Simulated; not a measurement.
The numbers below are computed, except where a source is named.
Al V, 9 electrons, occupied as [He] 2s2 2p4.75 3s0.25 (fractional occupations, a model configuration).

Level of theory: Dirac Kohn-Sham, exchange-only B88, spin-unpolarised, spherical densities, point nucleus; open shells fill j = l - 1/2 first (a radial shooting solver on a logarithmic mesh with Libxc functionals).

Energy parts (hartree):
total: -235.20982
kinetic: 236.14564
electron-nucleus: -539.10393
Hartree: 83.88109
exchange: -16.13262

Orbitals (lengths in bohr, moments of r in powers of bohr; r(max) is where P^2 peaks):
orbital,occ.,eigenvalue (hartree),r(max),<r>,small-component weight
1s1/2,2,-58.71101,0.07833,0.1201,2.11e-03
2s1/2,2,-6.59791,0.4858,0.6000,3.12e-04
2p1/2,2,-5.24300,0.4113,0.5588,2.94e-04
2p3/2,2.75,-5.22449,0.4128,0.5606,2.93e-04
3s1/2,0.25,-1.81557,1.619,1.805,6.86e-05
3p1/2,0,-1.50997,1.722,1.935,6.01e-05
3p3/2,0,-1.50750,1.726,1.938,6.00e-05

The highest occupied level is 3s1/2 at -49.404 eV. The density falls to 0.001 e/bohr^3 at r = 2.47 bohr. Summed over all electrons, <r^2> = 3.683 bohr^2, which gives a Langevin (diamagnetic) susceptibility term of -2.92 x 10^-6 cm^3/mol.

The run behind this took 0.08 s of wall time on one thread (processor not recorded).
